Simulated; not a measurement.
```xyz
12

C     1.4432   -0.5679   -0.3307
N     0.1896   -0.1153    0.2121
C    -0.4270   -1.1149    1.0437
Cd   -0.9176    1.2492   -0.7513
S    -2.1537    2.9414   -1.7599
H     1.9233    0.2110   -0.9291
H     1.3504   -1.4659   -0.9660
H     2.1413   -0.8271    0.4811
H     0.2396   -1.3834    1.8787
H    -0.6568   -2.0531    0.5092
H    -1.3589   -0.7492    1.4830
H    -1.7734    3.8752   -0.8709
```

Charge 0, multiplicity 1. Cd takes the def2 core potential.

Question: List the r2SCAN/def2-TZVPP orbital energies in eV. (Best estimate.)

Answer: Computed: Occupied: -2408.81, -384.90, -273.48, -273.48, -213.22, -157.29, -157.22, -157.10, -112.34, -71.88, -71.86, -71.79, -23.08, -18.33, -18.18, -15.76, -13.65, -13.45, -13.42, -13.34, -13.34, -11.46, -11.13, -10.97, -9.89, -9.56, -9.09, -8.06, -7.32, -6.21, -4.79. Lowest empty: -1.55, -0.69, -0.58, 0.54, 1.42, 2.72, 2.92, 3.12.
